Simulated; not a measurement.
Reactions of CH4BInO, SMILES `[InH2][CH]1BO1`.

Program: an electronic-structure code. Geometries: PBE0-D4/def2-TZVP. ΔE: electronic, gas phase. CCSD(T)/CBS is the MP2 limit (def2-TZVPP, def2-QZVPP) plus CCSD(T) − MP2 in def2-TZVPP, frozen cores. This one scheme is used for every species. Functionals use def2-TZVPP. def2 core potentials past Kr. For Ge, I, In, Se outer-core shells are correlated without core-valence functions, which leaves a few kJ/mol of doubt a bond. Scalar relativity is left out up to krypton. One conformer a species, not always the lowest.

```
                                                         reaction  r2SCAN-D4 (kcal/mol)
`[InH2][CH]1BO1` + `C[NH][GeH3]` → `C[N]([GeH3])[InH2]` + `B1CO1`                 -11.5
                    `[InH2][CH]1BO1` + HI → `[InH2][I]` + `B1CO1`                 -42.6
   `[InH2][CH]1BO1` + `B[SiH2]C` → `B[SiH2][CH2][InH2]` + `B1CO1`                  -2.2
                `[InH2][CH]1BO1` + H₂Se → `[SeH]C1BO1` + `[InH3]`                   4.4
                       `[InH2][CH]1BO1` + H₂ → `B1CO1` + `[InH3]`                  -8.2
                 `[InH2][CH]1BO1` + NH₃ → `[NH2][InH2]` + `B1CO1`                  -9.2
```

Task: Give the CCSD(T)/CBS values in the same order. (An estimate is asked.)

Result: the program gave: -13.6, -42.7, -3.8, 6.2, -7.2, -9.4 kcal/mol.

Largest T1 diagnostic: 0.016, for `[InH2][CH]1BO1`.

Wall-clock times of runs on species here: PBE0-D4/def2-TZVP vibrational analysis (13 runs), 0.15 s to 2.8 min each. They ran on 2 threads of various AMD EPYC and Arm Neoverse processors (where recorded), plus one NVIDIA H100 GPU for one of the runs. Some shared hosts and GPUs; development build.
